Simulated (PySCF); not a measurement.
Precursor series Mo F-CH3. Gas-phase values, no solvent. One relaxed conformer stands for each flexible species; it need not be the lowest.

The HOMO–LUMO gap from two functionals at the same geometries (BP86-D3(BJ)/def2-SVP), both in PySCF: PBE-D3(BJ)/def2-TZVP and B3LYP-D3(BJ)/def2-TZVP. B3LYP has the VWN-RPA correlation part, as in Gaussian. 

```
species                                    B3LYP-D3(BJ)/def2-TZVP (eV)
-----------------------------------------  ---------------------------
1 of 6 F replaced by CH3 ([Mo(F)5(CH3)])                          4.27
3 of 6 F replaced by CH3 ([Mo(F)3(CH3)3])                         4.62
5 of 6 F replaced by CH3 ([Mo(F)(CH3)5])                          4.48
6 of 6 F replaced by CH3 ([Mo(CH3)6])                             4.43
```

Q: What does PBE-D3(BJ)/def2-TZVP give for each?

A: 
- 1 of 6 F replaced by CH3 ([Mo(F)5(CH3)]): 2.52
- 3 of 6 F replaced by CH3 ([Mo(F)3(CH3)3]): 2.79
- 5 of 6 F replaced by CH3 ([Mo(F)(CH3)5]): 2.77
- 6 of 6 F replaced by CH3 ([Mo(CH3)6]): 2.81
Over these rows, drawn at random from the members with no instability flagged (it was tested for open shells, ions and some series alone), PBE minus B3LYP-D3(BJ): mean -1.73 eV, from -1.83 eV to -1.62 eV.
